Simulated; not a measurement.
The gradient vanishes at this geometry of NH4.

```xyz
5

N      0.0000     0.0000     0.0000
H      1.1099     0.0000    -0.0001
H      0.0000     1.1099     0.0000
H     -1.1099     0.0000    -0.0001
H      0.0000    -1.1099     0.0000
```
Charge 0, spin multiplicity 2.

Q: Minimum or saddle, according to PBE/6-31G, unrestricted as run?

A: Saddle of order 2, 2285i, 1377i cm⁻¹. Harmonic wavenumbers (cm⁻¹): 2285i, 1377i, 770, 986, 986, 2095, 2095, 2136, 2780. The lowest imaginary mode moves mainly H2, H3, H4, H5. Stepping along it and relaxing lowers the energy by 54.7 kcal/mol: the bonds are kept, in a shape that is tetrahedral (that point against this one: sorted bond angles differing by up to 70°), and the point group is then Td (minimum). Another start of this set ends 11.4 kcal/mol lower than the final point (H3N + H, closest contact N···H 2.23 Å; C3v). At the final point <S²> = 0.75.
